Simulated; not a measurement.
Reaction (ligand exchange at a Ga–N bond): `[CH3][Ga]([NH2])[SH]` + HBr → `[CH3][Ga]([SH])[Br]` + NH₃

Calculated with an electronic-structure code (gas phase, PBE0-D4/def2-TZVP geometries, no zero-point term in ΔE). CCSD(T)/CBS adds triple-zeta CCSD(T) − MP2 to the extrapolated MP2 energy (def2 sets, frozen cores). This one scheme is used for every species. DFT in def2-TZVPP. For Br, Ga outer-core shells are correlated without core-valence functions, which leaves a few kJ/mol of doubt a bond. Scalar relativity is left out up to krypton. Each species was taken in one conformer, which may not be the lowest.

```csv
level,ΔE (kJ/mol),difference from CCSD(T)/CBS
r2SCAN0-D4,-106.0,-8.9
CAM-B3LYP-D4,-95.6,1.5
ωB97M-V,-100.8,-3.7
revPBE,-103.7,-6.6
r2SCAN,-103.3,-6.2
r2SCANh,-104.4,-7.3
BHLYP,-104.5,-7.4
HF/def2-TZVPP,-111.6,-14.5
MP2/def2-TZVPP,-99.6,-2.5
MP2/def2-QZVPP,-99.3,-2.2
CCSD(T)/CBS,-97.1,0
```

Largest T1 diagnostic among the species: 0.012.

At CCSD(T), def2-SVP lies +3.9 kJ/mol from the extrapolated value and def2-TZVPP +0.4 kJ/mol. Leaving LDA and LC-ωPBE aside and taking each functional with its dispersion term where it has one, the values, not all of them listed here, spread over 11.8 kJ/mol, from BHLYP-D4 to CAM-B3LYP-D4. LDA lies +10.1 kJ/mol from PBE without D4.

CCSD(T)/CBS has its own doubt, a few kJ/mol and more with outer-core shells, so smaller differences from it don't rank the levels.

Wall-clock times of runs on species here (2 to 10 atoms): LC-wPBE/def2-TZVPP single point (4 runs), 0.55 to 3.2 s each on 2 to 4 threads; PBE0-D4/def2-TZVP vibrational analysis (4 runs), 3.5 s to 1.8 min each on 2 to 4 threads, plus one NVIDIA H100 GPU for one of the runs. They ran on AMD EPYC 7R13 or Intel Xeon Platinum 8375C. The hosts and some GPUs were shared, and the program was a development build.
